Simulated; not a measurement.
Results of a calculation; reference values are marked as such.
All-electron atom: Np I in [Rn] 5f4 6d1 7s2 (the NIST ground configuration). Level of theory: scalar-relativistic Kohn-Sham, LDA (Slater exchange, VWN5 correlation), spin-polarised, spherical densities, point nucleus; open shells are filled with parallel spins first (spin-orbit coupling, left out, can overturn this in heavy ions) (a radial shooting solver on a logarithmic mesh with Libxc functionals).

Unscreened Slater integrals over Kohn-Sham orbitals (eV). They are taken over the spin-up orbitals.

integral     value
F0(6d,6d)   7.9206
F2(6d,6d)   4.0241
F4(6d,6d)   2.6197
F0(6d,7s)   6.8707
G2(6d,7s)   2.7576
F0(6d,5f)   10.009
F2(6d,5f)   3.2058
F4(6d,5f)   1.7083
G1(6d,5f)   2.0776
G3(6d,5f)   1.4737
G5(6d,5f)   1.0875
F0(6d,6p)   9.6829
F2(6d,6p)   4.2108
G1(6d,6p)   4.3370
G3(6d,6p)   2.6972
F0(7s,7s)   6.2885
F0(7s,5f)   7.9333
G3(7s,5f)  0.53901
F0(7s,6p)   7.7538
G1(7s,6p)  0.74138
F0(5f,5f)   17.888
F2(5f,5f)   8.7254
F4(5f,5f)   5.6342
F6(5f,5f)   4.1129
F0(5f,6p)   15.138
F2(5f,6p)   6.9356
G2(5f,6p)   4.9581
G4(5f,6p)   3.5909
F0(6p,6p)   13.800
F2(6p,6p)   7.5206

Derived for the open shells (J is the average intra-shell exchange parameter used in DFT+U). 5f: F4/F2 = 0.646, F6/F2 = 0.471, J = (286 F2 + 195 F4 + 250 F6)/6435 = 0.7183 eV. 6d: Racah B = F2/49 - 5 F4/441 = 0.05242 eV, C = 35 F4/441 = 0.2079 eV, C/B = 3.97, F4/F2 = 0.651, J = (F2 + F4)/14 = 0.4746 eV.

The calculation behind this took 0.42 s (wall time) on one thread (processor not recorded).
